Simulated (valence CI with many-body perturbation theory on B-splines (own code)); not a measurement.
Forbidden lines of Bh84+

Method: valence CI with perturbative core correlation (CI+MBPT): five valence electrons over a frozen Dirac-Fock core [Ar], radial functions for each j: 7 s, 7 p, 8 d, 6 f, 4 g, 1 h, with the one-electron correlation potential Σ1 (screened to all orders), the two-electron term Σ2, the three-electron term Σ3, Breit, model QED; selected single and double excitations, second order for the rest (own B-spline code, finite nucleus).

The last digits are not significant, and no measured levels were compared; by estimate large intervals hold to a few tenths of a per cent, small ones and those within an open d or f shell to about a per cent. The list stops below the first excitations out of the core. Only levels of the ground parity were solved; by the run's estimate the other parity begins above the list, which can be wrong where configurations are misplaced.

Lines 1 to 6 of 6 in falling wavelength, among levels below 3351.2 × 10³ cm⁻¹, chosen from the decays that carry over 1 % of a level's rate. Wavelengths and rates use the calculated energies. Electric multipoles are in the length gauge, E1 and E2 with the static RPA response of the core. S is in atomic units (e²a₀⁴ for E2 and M2, e²a₀⁶ for E3), for M1 in squared Bohr magnetons. Weak lines are less certain than strong ones. Lines between different terms over intervals too small for the method are left out, as are lines whose strength nearly cancels.

Levels are named by their leading jj configuration (3d3/2^4 stands for four electrons in 3d with j = 3/2), which in mixed levels can hold well under half, so a name can repeat and another be missing.

| λ vac (Å) | Upper | Lower | Type | A (s⁻¹) | S (a.u.) |
| --- | --- | --- | --- | --- | --- |
| 1160 | (3d3/2^3 3d5/2^2) J=9/2 | (3d3/2^3 3d5/2^2) J=7/2 | M1 | 4.40e+03 | 2.55e+00 |
| 1027 | (3d3/2^3 3d5/2^2) J=9/2 | (3d3/2^3 3d5/2^2) J=11/2 | M1 | 5.82e+03 | 2.34e+00 |
| 32.38 | (3d3/2^3 3d5/2^2) J=5/2 | (3d3/2^4 3d5/2) J=5/2 | M1 | 7.97e+08 | 6.02e+00 |
| 31.13 | (3d3/2^3 3d5/2^2) J=7/2 | (3d3/2^4 3d5/2) J=5/2 | M1 | 3.22e+08 | 2.88e+00 |
| 30.70 | (3d3/2^3 3d5/2^2) J=3/2 | (3d3/2^4 3d5/2) J=5/2 | M1 | 6.70e+08 | 2.87e+00 |
| 30.32 | (3d3/2^3 3d5/2^2) J=9/2 | (3d3/2^4 3d5/2) J=5/2 | E2 | 2.27e+05 | 5.19e-05 |

Run time: the calculation behind this took 75 s of wall time on one thread of Arm Neoverse V1. The host was shared with other jobs.
